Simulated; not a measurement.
A set of 12 reactions (ligand exchange), with CCSD(T)/CBS values in kJ/mol:

```json
{"reaction": "`C[CH2][Ga]([Cl])[Cl]` + H₂Se → `[Cl][Ga]([Cl])[SeH]` + `CC`", "ΔE": "-104.2"}
{"reaction": "`CO[SiH2]OC(C)=O` + H–F → `CO[SiH2]F` + `CC(=O)O`", "ΔE": "-51.9"}
{"reaction": "`[CH3][SnH2][CH2][SiH3]` + `O=C(O)[SeH]` → `O=C([SeH])O[SiH3]` + `[CH3][SnH2][CH3]`", "ΔE": "-73.8"}
{"reaction": "`N[AsH][SiH3]` + CH₃NH₂ → `CN[AsH]N` + SiH₄", "ΔE": "39.5"}
{"reaction": "`C=C[SiH](Cl)Br` + H–F → `C=C[SiH](F)Br` + HCl", "ΔE": "-39.2"}
{"reaction": "`CCCBN` + `[SiH3][SeH]` → `NB[Se][SiH3]` + `CCC`", "ΔE": "-70.8"}
{"reaction": "`C[O][GeH2][AlH2]` + HI → `C[O][GeH2][I]` + `[AlH3]`", "ΔE": "-62.9"}
{"reaction": "`[OH][Ga]([Cl])[Br]` + H–F → `[F][Ga]([Cl])[Br]` + H₂O", "ΔE": "-15.8"}
{"reaction": "`[CH3][Ge]([OH])([OH])[GeH3]` + H–F → `[CH3][Ge]([OH])([OH])[F]` + GeH₄", "ΔE": "-59.9"}
{"reaction": "`[CH3][Sn]([OH])([Cl])[Cl]` + `CCO` → `CC[O][Sn]([CH3])([Cl])[Cl]` + H₂O", "ΔE": "-8.4"}
{"reaction": "`[SiH3][O][In]([SH])[O][SiH3]` + H–F → `[F][In]([SH])[O][SiH3]` + `O[SiH3]`", "ΔE": "-3.8"}
{"reaction": "`[SiH3][O][In]([SH])[O][SiH3]` + `C[CH2][AlH][OH]` → `C[CH2][AlH][O][SiH3]` + `[OH][In]([SH])[O][SiH3]`", "ΔE": "-8.5"}
```

Computed with an electronic-structure code on PBE0-D4/def2-TZVP structures; ΔE is electronic, products minus reactants. CCSD(T)/CBS adds triple-zeta CCSD(T) − MP2 to the extrapolated MP2 energy (def2 sets, frozen cores). This one scheme is used for every species. DFT in def2-TZVPP. B3LYP here is the variant with VWN-RPA as its local correlation; programs differ in this. Elements past krypton have def2 core potentials. For As, Br, Ga, Ge, I, In, Se, Sn outer-core shells are correlated without core-valence functions, which leaves a few kJ/mol of doubt a bond. Scalar relativity is left out up to krypton. One conformer a species, not always the lowest.

Question: Give the mean, mean absolute and largest difference (level minus CCSD(T)/CBS, kJ/mol) for: PBE-D4, r2SCAN-D4, B3LYP-D4, ωB97X-V, ωB97M-V, B2PLYP, MP2/def2-TZVPP, SCS-MP2/def2-TZVPP, CCSD(T)/def2-TZVPP, MP2/def2-QZVPP, SCS-MP2/def2-QZVPP, HF/CBS(def2), MP2/CBS(def2), CCSD/CBS(def2). (Best estimate.)

Answer: The calculation gave: 
| level | mean | mean absolute | largest |
| --- | --- | --- | --- |
| PBE-D4 | 1.6 | 6.6 | -14.1 |
| r2SCAN-D4 | -3.2 | 5.8 | -14.8 |
| B3LYP-D4 | -3.0 | 4.4 | -10.9 |
| ωB97X-V | -3.3 | 5.3 | -14.9 |
| ωB97M-V | -2.4 | 4.5 | -11.8 |
| B2PLYP | -4.8 | 6.9 | -14.6 |
| MP2/def2-TZVPP | -1.6 | 3.1 | -8.0 |
| SCS-MP2/def2-TZVPP | -3.8 | 4.6 | -12.0 |
| CCSD(T)/def2-TZVPP | -0.9 | 2.4 | -6.0 |
| MP2/def2-QZVPP | -1.3 | 3.0 | -11.0 |
| SCS-MP2/def2-QZVPP | -3.6 | 4.2 | -10.1 |
| HF/CBS(def2) | -12.3 | 16.7 | -43.0 |
| MP2/CBS(def2) | -0.7 | 3.6 | -12.7 |
| CCSD/CBS(def2) | -0.9 | 1.9 | -3.6 |

The largest T1 diagnostic in the set is 0.016, for `[OH][In]([SH])[O][SiH3]` (customary mark 0.02).

CCSD(T)/CBS is a level of theory with its own doubt, and the functionals carry their triple-zeta basis error, so these figures describe this set and don't rank the functionals.

Wall times of runs on species here (2 to 15 atoms): PBE-D4/def2-TZVPP single point (42 runs), 0.2 to 16 s each on 2 to 4 threads, plus one NVIDIA H100 GPU for 5 of the runs; B3LYP-D4/def2-TZVPP single point (42 runs), 0.25 to 14 s each on 2 to 4 threads, plus one NVIDIA H100 GPU for 5 of the runs; B97M-V/def2-TZVPP single point (34 runs), 0.45 to 25 s each on 2 to 4 threads, plus one NVIDIA H100 GPU for one of the runs; wB97M-V/def2-TZVPP single point (42 runs), 0.55 to 38 s each on 2 to 4 threads, plus one NVIDIA H100 GPU for 5 of the runs; PBE0-D4/def2-TZVP relaxation (42 runs), 0.65 to 94 s each on 2 to 4 threads, plus one NVIDIA H100 GPU for 6 of the runs; PBE0-D4/def2-TZVP vibrational analysis (34 runs), 0.8 s to 6.6 min each on 2 to 4 threads, plus one NVIDIA H100 GPU for 2 of the runs. They ran on various AMD EPYC, Arm Neoverse and Intel Xeon processors (where recorded). Some hosts and some GPUs were shared with other jobs. The program was a development build.
